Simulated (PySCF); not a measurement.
Spectra and structures to be paired. The calculation used PySCF 2.14.0, density-fitted response routines, TDDFT wB97X-D/def2-SVPD, vertical, gas phase, core orbitals frozen in the response. Geometries: GFN2-xTB; one conformer of each isolated species. Triplets are in the Tamm–Dancoff approximation.

A. `CO[C@H]1C=CC1=O`
B. `C[C@H](O)c1cc1=O`
C. `O=CC[C@@H](F)CO`
D. `OCc1ccco1`
E. `CC(C)(C(=O)F)C(=O)F`

Lowest singlet levels (six at most, fewer where fewer were computed) with oscillator strengths:

1. 4.54 eV (f 0.000); 5.65 eV (f 0.000); 6.67 eV (f 0.002); 6.77 eV (f 0.121); 7.30 eV (f 0.012); 7.43 eV (f 0.021); T1 4.16 eV
2. 5.93 eV (f 0.003); 6.11 eV (f 0.003); 8.01 eV (f 0.000); 8.28 eV (f 0.017); 8.47 eV (f 0.026); 8.50 eV (f 0.008); T1 5.37 eV
3. 3.72 eV (f 0.001); 5.87 eV (f 0.004); 6.23 eV (f 0.023); 6.48 eV (f 0.131); 6.92 eV (f 0.037); 7.33 eV (f 0.041); T1 3.35 eV
4. 6.12 eV (f 0.240); 6.73 eV (f 0.005); 7.02 eV (f 0.001); 7.25 eV (f 0.003); 7.49 eV (f 0.046); 7.62 eV (f 0.011); T1 4.03 eV
5. 4.44 eV (f 0.000); 7.30 eV (f 0.003); 7.72 eV (f 0.010); 7.77 eV (f 0.020); 8.12 eV (f 0.014); 8.48 eV (f 0.093); T1 3.88 eV

Question: Match each spectrum to its molecule.

Answer: 1 = B, 2 = E, 3 = A, 4 = D, 5 = C.
- A: S1 at 3.72 eV, HOMO→LUMO (91%); Löwdin shares by element: HOMO oxygen 58%, carbon 23% or more (atoms not listed hold the other 19%); LUMO carbon 69% or more, oxygen 17% or more; HOMO -8.83 and LUMO 0.16 eV.
- B: S1 at 4.54 eV, HOMO→LUMO (97%); Löwdin shares by element: HOMO oxygen 50% or more, carbon 40% or more; LUMO carbon 76% or more, hydrogen 7% or more (atoms not listed hold the other 17%); HOMO -8.82 and LUMO 0.84 eV.
- C: S1 at 4.44 eV, HOMO→LUMO (98%); S1 has the pattern of n→π* at C=O; HOMO -9.82 and LUMO 0.87 eV.
- D: S1 at 6.12 eV, HOMO→LUMO (96%); Löwdin shares by element: HOMO carbon 81% or more (atoms not listed hold the other 19%); LUMO carbon 47% or more, oxygen 16% or more (atoms not listed hold the other 36%); HOMO -8.50 and LUMO 1.71 eV.
- E: S1 at 5.93 eV, HOMO→LUMO (73%), HOMO-1→LUMO+1 (22%); Löwdin shares by element: HOMO oxygen 64%, carbon 16% or more (atoms not listed hold the other 20%); LUMO carbon 41% or more, oxygen 34% (atoms not listed hold the other 25%); HOMO -11.28 and LUMO 0.41 eV; point group C2, 1 of its 6 listed states under f = 0.0005.
B and C have S1 within 0.10 eV of each other; their strongest listed levels stand at 6.77 eV (f 0.121) and 8.48 eV (f 0.093).

Timing: 5 timed runs behind this (TDDFT wB97X-D/def2-SVPD; inputs of 13 to 15 atoms) needed 20 to 72 s of wall time each (median 36 s), on one thread of Arm Neoverse V1 (where recorded). Some hosts were shared with other jobs, which can slow a run.
